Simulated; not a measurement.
`[SiH3][SiH2]CS` → `C[SiH2]S[SiH3]`  (isomerisation)

Program: an electronic-structure code. Geometries: PBE0-D4/def2-TZVP. ΔE: electronic, gas phase. CCSD(T)/CBS adds triple-zeta CCSD(T) − MP2 to the extrapolated MP2 energy (def2 sets, frozen cores). DFT in def2-TZVPP. B3LYP here is the variant with VWN-RPA as its local correlation; programs differ in this. One conformer a species, not always the lowest.

| level | ΔE (kJ/mol) |
| --- | --- |
| B3LYP-D4 | -177.4 |
| MP2/def2-QZVPP | -194.4 |
| SCS-MP2/def2-QZVPP | -189.2 |
| MP2/CBS(def2) | -196.1 |

Q: What does CCSD(T)/CBS give? (Best estimate.)

A: The calculation gave: -181.8 kJ/mol. The listed levels differ from it by 4.4, -12.6, -7.4, -14.3 kJ/mol.

Largest T1 diagnostic among the species: 0.012.

From PBE to PBE0 (25 % exact exchange), in def2-TZVPP and without D4, ΔE moves by −7.5 kJ/mol.

CCSD(T)/CBS has its own doubt, a few kJ/mol and more with outer-core shells, so smaller differences from it don't rank the levels.

Wall-clock times of runs on species here (12 atoms): PBE0-D4/def2-TZVPP single point (2 runs), 1.2 to 2 s each; PBE0-D4/def2-TZVP vibrational analysis, 55 s. They ran on 4 threads of AMD EPYC 9R45 or Intel Xeon Platinum 8581C. The hosts were shared, so the times are rough. The program was a development build.
